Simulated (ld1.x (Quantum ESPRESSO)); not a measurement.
# Reading a pseudo-wave (Pu)

Columns: radius, all-electron u(r) and pseudo u(r) of the 6p shell (level -22.38 eV) of plutonium in the configuration [Xe] 4f14 5d10 5f6 6s2 6p6 6d0 7s2 7p0; PBE, scalar-relativistic, TM scheme, ld1.x (Quantum ESPRESSO) 7.5.

```csv
r (bohr),all-electron,pseudo
0.166,0.0102,0.0248
0.332,0.1688,0.0960
0.498,-0.3843,0.2049
0.664,-0.4053,0.3379
0.830,-0.0535,0.4786
0.996,0.3447,0.6101
1.162,0.6423,0.7175
1.328,0.8143,0.7906
1.494,0.8820,0.8247
1.660,0.8769,0.8212
1.826,0.8266,0.7856
1.992,0.7521,0.7269
2.158,0.6675,0.6543
2.324,0.5818,0.5760
2.490,0.5006,0.4984
2.656,0.4264,0.4257
2.822,0.3604,0.3603
2.988,0.3028,0.3028
3.154,0.2534,0.2534
3.320,0.2112,0.2112
3.486,0.1755,0.1755
3.652,0.1455,0.1455
3.818,0.1204,0.1204
3.984,0.0994,0.0994
4.150,0.0819,0.0819
4.316,0.0674,0.0674
```

Task: How many radial nodes do the two functions have?

Result: The all-electron 6p function has n − l − 1 = 4 (the table is too coarse to show those close to the nucleus); the pseudo-wave has 0, since the states of the same l below it are removed with the core.

Task: At about which radius was the pseudo-wave matched?

Result: 3.32 bohr. The columns agree to 0.0005 from 2.82 bohr on; several derivatives are matched, so the curves merge somewhat inside the radius.

Task: Is the pseudo-wave norm-conserving?

Result: Yes: the TM scheme keeps the norm inside the radius equal to the all-electron one, which fixes the energy derivative of the logarithmic derivative at the level.

Time and hardware: the calculation behind this took 2.5 s (wall time) on one thread (processor not recorded).
